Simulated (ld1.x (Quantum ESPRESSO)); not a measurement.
## What one change does to a pseudopotential (Es, TM)

Es, norm-conserving Troullier–Martins (Kleinman–Bylander form), made with ld1.x (Quantum ESPRESSO) 7.5 (PBE, scalar-relativistic). Core [Rn] 5f10, reference 6d1 7s2 7p0. Waves: 7s (bound): rc 2.90 bohr; 6d (bound): rc 2.15 bohr; 7p (bound, empty): rc 4.05 bohr. Local part: the p channel. Core correction: Bessel-smoothed model core inside 2.15 bohr.

Change: wave 7p (bound): rc 4.05 bohr becomes 7p (bound): rc 6.02 bohr.

Cutoffs: the cutoffs (Ry, on a coarse ladder) from which the occupation-weighted sum of valence levels, in a spherical-Bessel basis at the reference potential, stays within 10 and 1 mRy of its value at 400 Ry; they do not see the model core or the augmentation charge, which bear on the density cutoff. Errors are all-electron minus pseudo energies relative to the spin-unpolarised reference configuration.

Problem. Predict the effect on cutoff, ghosts and configuration errors.

Solution. The potential gets neither clearly harder nor softer (10 Ry and 21 Ry → 10 Ry and 21 Ry); of the 7 tests that both files solve, the error grows in 0 and shrinks in 4 by more than 15 % and 0.3 meV (median size 22.9 → 18.5 meV); neither file shows a bound ghost. That the errors move this way runs against the usual rule that smaller radii transfer better.

```tsv
quantity	base	changed
cutoff, loose	10 Ry	10 Ry
cutoff, tight	21 Ry	21 Ry
bound ghosts	none	none
error for 6d1 7s1 7p0, meV [ΔE 7.48 eV]	-23	-18
error for 6d1 7s0 7p0, meV [ΔE 20.88 eV]	-138	-144
error for 6d1 7s1.5 7p0, meV [ΔE 3.05 eV]	-5.3	-3.9
error for 6d0 7s2 7p1, meV [ΔE 1.05 eV]	-77	-38
error for 6d1 7s1 7p1, meV [ΔE 3.84 eV]	-18	-4.1
error for 6d1.5 7s1.5 7p0, meV [ΔE 1.55 eV]	-8.2	-8.0
error for 6d2 7s0 7p0, meV [ΔE 10.24 eV]	-51	-51
```

Of two timed runs behind this, the shorter took 4.8 s of wall time and the longer 5.3 s, on one thread (processor not recorded).
